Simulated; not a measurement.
The numbers below are computed, except where a source is named.
Neutral fermium, configuration [Rn] 5f12 7s2.

Code: a radial shooting solver on a logarithmic mesh with Libxc functionals. Model: Dirac Kohn-Sham, BLYP, spin-unpolarised, spherical densities, point nucleus; open shells are shared between the two j in proportion to 2j + 1; speed of light set to 1370.36 atomic units (10 times the physical value, a model run).

Energy parts (eV):
total: -852131.10
kinetic: 853449.63
electron-nucleus: -2023751.27
Hartree: 331811.50
exchange-correlation: -13640.97

Orbitals (lengths in bohr, moments of r in powers of bohr; r(90%) holds 90 % of the orbital's charge):
orbital	occ.	eigenvalue (eV)	<r^2>	r(90%)	<r^4>	<r>
1s1/2	2	-119622.7	0.0003041	0.0268	2.329e-07	0.01509
2s1/2	2	-21111.04	0.004638	0.0963	0.00003589	0.06293
2p1/2	2	-20483.79	0.003395	0.0854	0.00002212	0.05299
2p3/2	4	-20444.74	0.003406	0.0855	0.00002225	0.05309
3s1/2	2	-5460.231	0.02760	0.226	0.001125	0.1557
3p1/2	2	-5147.621	0.02507	0.219	0.0009673	0.1473
3p3/2	4	-5138.634	0.02513	0.219	0.0009714	0.1475
3d3/2	4	-4555.005	0.01885	0.196	0.0006086	0.1274
3d5/2	6	-4552.469	0.01887	0.196	0.0006095	0.1274
4s1/2	2	-1431.096	0.1205	0.465	0.02046	0.3275
4p1/2	2	-1282.410	0.1198	0.467	0.02065	0.3255
4p3/2	4	-1279.995	0.1201	0.467	0.02073	0.3258
4d3/2	4	-1001.860	0.1166	0.469	0.02058	0.3190
4d5/2	6	-1001.231	0.1167	0.469	0.02061	0.3191
4f5/2	6	-612.4556	0.1044	0.459	0.01866	0.3004
4f7/2	8	-612.2601	0.1045	0.459	0.01867	0.3004
5s1/2	2	-309.2904	0.4880	0.930	0.3322	0.6612
5p1/2	2	-248.6143	0.5251	0.971	0.3917	0.6843
5p3/2	4	-247.9978	0.5262	0.972	0.3933	0.6850
5d3/2	4	-140.3696	0.6333	1.08	0.6012	0.7471
5d5/2	6	-140.2333	0.6338	1.08	0.6021	0.7474
5f5/2	5.14286	-13.6027	1.280	1.63	3.478	1.026
5f7/2	6.85714	-13.5795	1.281	1.63	3.484	1.026
6s1/2	2	-39.0397	2.591	2.18	9.857	1.521
6p1/2	2	-22.8285	3.393	2.53	17.82	1.732
6p3/2	4	-22.7446	3.403	2.53	17.93	1.734
6d3/2	0	-2.1123	12.58	5.25	352.0	3.186
6d5/2	0	-2.1065	12.60	5.25	353.6	3.189
7s1/2	2	-3.1978	23.88	6.78	904.7	4.585
7p1/2	0	-1.1663	45.45	9.50	3536	6.273
7p3/2	0	-1.1620	45.60	9.51	3559	6.283

The highest occupied level is 7s1/2 at -3.198 eV. The density falls to 0.001 e/bohr^3 at r = 5.37 bohr.

Run time: the calculation behind this took 0.29 s of wall time on one thread (processor not recorded).
